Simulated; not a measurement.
The numbers below are computed, except where a source is named.
Exchange energies: the exact (Fock) value of the Kohn-Sham orbitals and density-functional approximations, as 100 (|E| - |E exact|)/|E exact|, negative where the magnitude is too small. Species: Rn [Rn]; F2+ [He] 2s2 2p3; Cn [Rn] 5f14 6d10 7s2; Co4+ [Ar] 3d5; Am+ [Rn] 5f7 7s1. Code: a radial shooting solver on a logarithmic mesh with Libxc functionals. Model: non-relativistic Kohn-Sham, exchange-only PBE, spin-polarised, spherical densities, point nucleus. Every spin shell is full or empty, so the densities are truly spherical. Functionals are evaluated on that one density, not self-consistently.

functional             Rn       F2+        Cn      Co4+       Am+
exact (hartree)  -387.297  -9.17876  -595.188  -56.5875  -454.615
LDA                 -3.72    -10.25     -3.28     -6.49     -3.51
B88                 +0.02     -0.16     +0.02     +0.03     +0.06
PBE                 -0.38     -0.84     -0.35     -0.49     -0.33
PBEsol              -1.79     -4.39     -1.59     -2.92     -1.67
revPBE              -0.30     -0.05     -0.29     -0.21     -0.25
OPTX                +1.93     -0.06     +2.25     +0.55     +2.10
WC                  -0.64     -2.33     -0.56     -1.22     -0.57
AM05                -3.54     -8.46     -3.14     -5.82     -3.35
SOGGA               -1.79     -4.48     -1.60     -2.95     -1.68
EV93                -0.58     +2.64     -0.61     +0.43     -0.55
APBE                +0.19     +0.49     +0.15     +0.46     +0.22
TPSS                -0.48     +0.29     -0.52     +0.03     -0.46
MS2                 -0.70     +0.28     -0.71     -0.25     -0.67
MVS                 +0.04     -0.29     0.00     -0.06     +0.04

Cost: 5 timed runs behind this took 0.13 to 0.51 s of wall time each (median 0.4 s), on one thread (processor not recorded).
